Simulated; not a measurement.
Consider the ligand exchange at the Al–N bond: `C=[N][AlH][NH2]` + HBr → `[NH2][AlH][Br]` + `C=N`.

Program: an electronic-structure code. Geometries: PBE0-D4/def2-TZVP. ΔE: electronic, gas phase. CBS: MP2 limit from def2 TZ/QZ plus the TZ coupled-cluster correction, frozen cores. This one scheme is used for every species. DFT in def2-TZVPP. B3LYP here is the variant with VWN-RPA as its local correlation; programs differ in this. HSE06 is defined as in plane-wave codes. For Br outer-core shells are correlated without core-valence functions, which leaves a few kJ/mol of doubt a bond. Scalar relativity is left out up to krypton. Each species was taken in one conformer, which may not be the lowest.

```csv
level,ΔE (kcal/mol),difference from CCSD(T)/CBS
LDA (SPW92),-21.4,3.5
PBE-D4,-23.2,1.7
revPBE-D4,-23.1,1.8
BLYP-D4,-21.2,3.7
r2SCAN-D4,-23.8,1.1
B97M-V,-22.8,2.1
PBE0-D4,-24.5,0.4
B3LYP-D4,-22.4,2.5
r2SCANh-D4,-24.1,0.8
r2SCAN0-D4,-24.6,0.3
HSE06-D4,-24.5,0.4
BHLYP-D4,-24.0,0.9
CAM-B3LYP-D4,-22.3,2.6
ωB97M-V,-24.2,0.7
B2PLYP,-23.4,1.5
PBE-QIDH,-25.3,-0.4
BLYP,-21.6,3.3
r2SCAN,-23.9,1.0
PBE0,-24.7,0.2
B3LYP,-22.7,2.2
r2SCANh,-24.2,0.7
r2SCAN0,-24.7,0.2
HSE06,-24.7,0.2
BHLYP,-23.9,1.0
CAM-B3LYP,-22.4,2.5
LC-ωPBE,-24.2,0.7
RPA@PBE/def2-TZVPP,-23.8,1.1
MP2/def2-SVP,-24.6,0.3
CCSD/def2-SVP,-24.4,0.5
CCSD(T)/def2-SVP,-24.2,0.7
HF/def2-TZVPP,-26.1,-1.2
MP2/def2-TZVPP,-24.5,0.4
CCSD/def2-TZVPP,-24.5,0.4
CCSD(T)/def2-TZVPP,-24.4,0.5
HF/def2-QZVPP,-25.7,-0.8
MP2/def2-QZVPP,-24.7,0.2
SCS-MP2/def2-QZVPP,-24.4,0.5
HF/CBS(def2),-25.7,-0.8
MP2/CBS(def2),-25.1,-0.2
CCSD/CBS(def2),-25.0,-0.1
CCSD(T)/CBS,-24.9,0
```

Largest T1 diagnostic among the species: 0.013.

From PBE to PBE0 (25 % exact exchange), in def2-TZVPP and without D4, ΔE moves by −1.2 kcal/mol. Leaving LDA and LC-ωPBE aside and taking each functional with its dispersion term where it has one, the values spread over 4.1 kcal/mol, from PBE-QIDH to BLYP-D4. LDA lies +2.0 kcal/mol from PBE without D4. At CCSD(T), def2-SVP lies +0.7 kcal/mol from the extrapolated value and def2-TZVPP +0.5 kcal/mol.

CCSD(T)/CBS has its own doubt, a few kJ/mol and more with outer-core shells, so smaller differences from it don't rank the levels.

Wall times of runs on species here (2 to 9 atoms): revPBE-D4/def2-TZVPP single point (4 runs), 0.59 to 2 s each; PBE-D4/def2-TZVPP single point (4 runs), 0.55 to 2.5 s each; CAM-B3LYP-D4/def2-TZVPP single point (4 runs), 0.53 to 3.3 s each; r2SCAN0-D4/def2-TZVPP single point (4 runs), 0.9 to 5.5 s each; CCSD(T)/def2-QZVPP single point (2 runs), 6.5 to 21 s each; PBE0-D4/def2-TZVP vibrational analysis (4 runs), 3.5 s to 2 min each. They ran on 2 threads of AMD EPYC 7R13 or Arm Neoverse V1 (where recorded). Some hosts were shared, so the times are rough. The program was a development build.
